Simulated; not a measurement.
Basis sets compared for AlMe2Cl (C2H6AlCl). Charge 0, multiplicity 1. Geometry PBE-D4/def2-SVP. The program on 4 threads of Arm Neoverse V1 on a shared host; times are rough, and most runs start from earlier orbitals.

```xyz
10

Al    0.163    0.575    0.218
C     1.598   -0.601   -0.407
H     1.479   -0.819   -1.490
H     1.563   -1.581    0.116
H     2.605   -0.164   -0.255
C    -1.738    0.107    0.217
H    -1.933   -0.731    0.920
H    -2.061   -0.243   -0.787
H    -2.386    0.956    0.513
Cl    0.710    2.502    0.955
```

B3LYP takes the VWN-RPA correlation.

Binding counts from free atoms (Al doublet, C triplet, H doublet, Cl doublet) in the same basis, without a counterpoise term.

```csv
level,functions,energy (Eh),HOMO (eV),LUMO (eV),binding per atom (eV),wall time
PBE-D4/def2-SVP,94,-781.8171,-6.51,-1.35,3.77,0.8 s
B3LYP-D4/6-31G,56,-782.5055,-7.67,-1.06,3.59,0.75 s
PBE0-D4/def2-SVP,94,-781.9008,-7.84,-0.60,3.74,1 s
```

(1) Estimate the rows for PBE-D4/def2-TZVP, B3LYP-D4/def2-TZVP, PBE0-D4/def2-TZVP.

Results:

(1) 
```
             level  functions  energy (Eh)  HOMO (eV)  LUMO (eV)  binding per atom (eV)  wall time
  PBE-D4/def2-TZVP        172    -782.1534      -6.64      -1.46                   3.75      1.4 s
B3LYP-D4/def2-TZVP        172    -782.6486      -7.69      -0.90                   3.71      1.9 s
 PBE0-D4/def2-TZVP        172    -782.2303      -7.91      -0.68                   3.72      1.9 s
```
